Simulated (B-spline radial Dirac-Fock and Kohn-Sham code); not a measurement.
U: input and output of one calculation

ΔSCF core binding energies without Breit or QED terms, calculated with an atomic code on a B-spline grid. Keys: rel is the Hamiltonian (dirac, or spin-free x2c and nr, where L3 and M5 stand for the whole 2p and 3d shells), method is hf or an exchange,correlation pair (spin-unpolarised, also for the hole states), nuc the nuclear model, radius_factor scales its radius, rmax is the box in bohr, h the logarithmic mesh step, order the B-spline order, points the quadrature points per cell, c_factor scales the speed of light, and damp, ndamp, maxit and tol steer the iteration. The run stops when the commutator error falls below 10·tol·max(1, Z/10), or the numerical noise floor, and the energy has settled to about 1e-8 Ha; the virial ratio is −V/T.

Input (task.json):

```json
{"items": [{"Z": 92, "q": 0, "cfg": [[1, 0, 2], [2, 0, 2], [2, 1, 6], [3, 0, 2], [3, 1, 6], [3, 2, 10], [4, 0, 2], [4, 1, 6], [4, 2, 10], [4, 3, 14], [5, 0, 2], [5, 1, 6], [5, 2, 10], [5, 3, 3], [6, 0, 2], [6, 1, 6], [6, 2, 1], [7, 0, 2]], "A": 238, "rrms": 5.8571, "do": "settings", "holes": ["K", "L3", "M5"],
  "settings": [{"rel": "dirac", "method": "hf", "nuc": "fermi", "radius_factor": 1.0, "rmax": 30.0, "h": 0.3, "order": 8, "points": 10, "c_factor": 1.0, "maxit": 60, "damp": 0.5, "ndamp": 3, "tol": 1e-08}]}]}
```

Command: `python xray2_run.py task.json out`

Ground-state iterations:

```
iter   energy (Ha)        error
   1   -28046.22067816  3.65e+00
   2   -28050.26019345  2.77e-01
   3   -28051.96556472  8.49e-02
   4   -28052.15923180  3.33e-02
   5   -28052.19150494  1.20e-02
   6   -28052.19646175  4.54e-03
   7   -28052.19706214  1.67e-03
   8   -28052.19720284  9.30e-04
   9   -28052.19725494  2.16e-04
  10   -28052.19725659  3.12e-05
  11   -28052.19725668  4.30e-06
  12   -28052.19725668  7.41e-07
```

The ground state converged in 12 iterations, with total energy -28052.19726 Ha, virial ratio 1.81829 and highest orbital energy -4.99 eV. ΔSCF binding energies: K (1s) 116333.8 eV, L3 (2p3/2) 17230.7 eV, M5 (3d5/2) 3565.2 eV.
